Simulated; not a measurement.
Stepwise reaction of `CN[SiH3]` with ammonia, as a gas-phase model of exchange steps in deposition or etching. ΔE in kJ/mol.

Isolated molecules relaxed with PBE0-D4/def2-TZVP; ΔE leaves out vibrations. CBS: MP2 limit from def2 TZ/QZ plus the TZ coupled-cluster correction, frozen cores. This one scheme is used for every species. DFT in def2-TZVPP. B3LYP here is the variant with VWN-RPA as its local correlation; programs differ in this. One conformer a species, not always the lowest.

```csv
step,reaction,PBE-D4,B3LYP-D4,ωB97M-V,CCSD(T)/CBS
1,`CN[SiH3]` + NH₃ → `CN[SiH2]N` + H₂,-39.9,-42.1,-43.5,-43.5
```

Question: Give the row of step 2, `CN[SiH2]N` + NH₃ → `CN[SiH](N)N` + H₂. (Estimate.)

Answer: the program gave:
| step | reaction | PBE-D4 | B3LYP-D4 | ωB97M-V | CCSD(T)/CBS |
| --- | --- | --- | --- | --- | --- |
| 2 | `CN[SiH2]N` + NH₃ → `CN[SiH](N)N` + H₂ | -47.4 | -50.0 | -51.5 | -50.4 |

Question: By hand: ΔE of the 2 steps together at CCSD(T)/CBS.

Answer: (-43.5) + (-50.4) = -93.9 kJ/mol, or -47.0 kJ/mol a step.

In ΔE each step is lower than the one before. All are downhill at CCSD(T)/CBS. PBE-D4 differs from CCSD(T)/CBS by 3.0 to 3.6 kJ/mol a step. Isolated molecules leave out the surface, adducts and barriers. Largest T1 diagnostic: 0.010.

Wall-clock times of runs on species here (2 to 14 atoms): PBE-D4/def2-TZVPP single point (5 runs), 0.1 to 4.6 s each; PBE0-D4/def2-TZVP vibrational analysis (4 runs), 0.15 s to 2.8 min each. They ran on 2 to 4 threads of various AMD EPYC and Arm Neoverse processors (where recorded). Some hosts were shared with other jobs. The program was a development build.
